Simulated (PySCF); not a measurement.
## At (astatine, neutral) across methods

[Xe] 4f14 5d10 6s2 6p4 7s1, 7s spin antiparallel (an excited configuration). All numbers are calculated (PySCF 2.14, scalar relativity through the core potential, in aug-cc-pwCVTZ-PP with ECP60MDF (8s7p6d4f1g, 96 functions)).

```csv
method,E (hartree),mean ε 6p α (eV),mean ε 6p β (eV),mean ε 7s β (eV),Σ⟨r²⟩ (bohr²),⟨S²⟩
UHF,-261.13980,-14.235,-12.285,-2.977,92.33,1.762
wB97X-V,-262.2072,-13.394,-12.210,-3.334,90.17,1.754
LDA,-261.9161,-10.051,-8.936,-1.997,89.78,1.752
M06,-262.2545,-10.706,-9.406,-2.383,88.78,1.753
LC-wPBE,-262.2768,-13.943,-12.580,-3.504,90.76,1.756
r2SCAN,-262.3537,-10.476,-9.001,-2.045,90.41,1.758
PBE,-262.2567,-9.962,-8.808,-1.960,90.64,1.753
M06-L,-262.3616,-9.899,-8.712,-1.890,91.21,1.756
```

Q: Estimate the same row for PBE0.

A: E (hartree) = -262.2421; mean ε 6p α (eV) = -11.237; mean ε 6p β (eV) = -9.925; mean ε 7s β (eV) = -2.330; Σ⟨r²⟩ (bohr²) = 90.78; ⟨S²⟩ = 1.754.

Energies and moments cover only the electrons outside the core potential. Spin-orbit coupling is strong in this species (close to jj coupling), so the high-spin LS determinant is a model state, not a physical level. The outer electron is Rydberg-like, and this basis confines it to a smaller radius and binds it less than a complete one would. With the s spin flipped the determinant is a mixture of two multiplicities, not a spectroscopic state.
